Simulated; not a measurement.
```yaml
crystal:
  periodic: [false, false, false]
  atoms:
    - {symbol: B, position_ang: [-0.988800, 0.706118, -0.419986]}
    - {symbol: h, position_ang: [0.365183, 0.819291, 0.298068]}
    - {symbol: C, position_ang: [1.036156, -0.356229, 0.065420]}
    - {symbol: Al, position_ang: [-0.638864, -1.316108, -0.152418]}
    - {symbol: H, position_ang: [-1.570177, 1.592833, -0.966209]}
    - {symbol: H, position_ang: [0.837631, 1.703439, 0.733569]}
    - {symbol: H, position_ang: [2.122044, -0.417545, 0.129946]}
    - {symbol: H, position_ang: [-1.070972, -2.788899, 0.255811]}
basis:
  gaussian: {orbitals: STO-3G, point_charges: [{charge: 0.50, position_ang: [6.019, 0.338, 0.086]}]}
hamiltonian: {xc: {name: B2PLYP}}
output: {forces: true}
```

```sh
$ dft run in.yaml --threads 2 --pin off --events-out ev --progress --plain --max-ram 4352MiB
```

Q: How does the program answer? (Best estimate.)

A: Computed: The input was rejected before any iteration.
```
Error: YAML parse error: error: line 5 column 16: `h` is not an element symbol (H … Og, case-exact)
 --> <input>:5:16
3 |   atoms:
4 |     - {symbol: B, position_ang: [-0.988800, 0.706118, -0.419986]}
5 |     - {symbol: h, position_ang: [0.365183, 0.819291, 0.298068]}
6 |     - {symbol: C, position_ang: [1.036156, -0.356229, 0.065420]}
7 |     - {symbol: Al, position_ang: [-0.638864, -1.316108, -0.152418]}
```
